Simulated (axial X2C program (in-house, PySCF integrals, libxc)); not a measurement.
## EsN: a free-ion multiplet in an axial field

Calculated with an in-house all-electron X2C program for linear molecules (integrals from PySCF): two-component X2C with atomic mean-field Coulomb and Gaunt terms, basis Es dyall-v3z, N dyall-av3z (cores contracted in-house). Orbitals come from Hartree–Fock averaged over the configuration Es f10 s0; CI then distributes these electrons over the f, s shells of Es.

R = 2.183 Å.

Which level do Hund's rules give for f10, how many Ω levels does it split into, and what is its Landé factor?

S = 2, L = 6, J = 8 (5I8). It gives Ω = 0 to 8, 9 levels. gJ = 3/2 + [S(S+1) − L(L+1)]/[2J(J+1)] = 1.250, so g∥ = 2gJΩ.

The computed levels compare thus:

| Ω | energy (cm⁻¹) | g∥ computed | 2gJΩ |
| --- | --- | --- | --- |
| 8 | 0 | 19.58 | 20.00 |
| 7 | 634 | 17.06 | 17.50 |
| 4 | 671 | 9.77 | 10.00 |
| 3 | 711 | 7.31 | 7.50 |
| 5 | 716 | 12.22 | 12.50 |
| 6 | 765 | 14.64 | 15.00 |
| 2 | 811 | 4.85 | 5.00 |
| 1 | 906 | 2.42 | 2.50 |
| 0 | 944 | 0.00 | 0.00 |

The 9 lowest levels are just these Ω; they span 944 cm⁻¹, the lowest has Ω = 8, and the next level lies at 10295 cm⁻¹. Departures of g∥ from 2gJΩ come from intermediate coupling and from mixing with the higher-lying level J − 1 of the term. The computed g∥ is the magnitude of 2⟨Lz + ge Sz⟩.

Dynamic correlation is missing, so gaps between terms are too wide and other configurations may lie lower; the lowest level listed is that of this model, not necessarily the ground state. At most 4 roots were kept for each Ω > 0 (twice that for Ω = 0) within 2.2 eV of the lowest, so higher up levels can be missing between those listed; levels with Ω > 0 are doubly degenerate and listed once, Ω = 0 levels singly. States that fill the shells left empty in the average are placed too high.

The run behind this (2 atoms in its input) took 9.6 s of wall time on one thread of Arm Neoverse N1. The host was shared with other jobs.
